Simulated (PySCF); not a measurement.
## Excitation energy of Po(2+) by level of theory

Po(2+) [Xe] 4f14 5d10 6s2 6p2 (3P) → Po(2+) [Xe] 4f14 5d10 6s1 6p3, s spin flipped, as a difference of total energies. All numbers are calculated (PySCF 2.14, a scalar-relativistic core potential, in def2-QZVPPD with the def2 core potential (60 electrons) (8s7p5d4f1g, 91 functions)). Correlated levels: valence: 5s2 5p6 5d10 frozen. The calculations carry no spin-orbit coupling.

```csv
method,excitation energy (cm⁻¹)
UHF,120370
MP2 (valence),110430
SCS-MP2 (valence),109490
```

Spin-orbit coupling is strong in these open shells (close to jj coupling). The scalar numbers leave it out and a first-order estimate fails, so it can dominate the gap to the real levels.

The upper determinant mixes two multiplicities, so it lies between the two terms.

The coupled-cluster amplitudes are large for the upper state (T1 above 0.03 or a double amplitude above 0.15), so a single reference is strained.
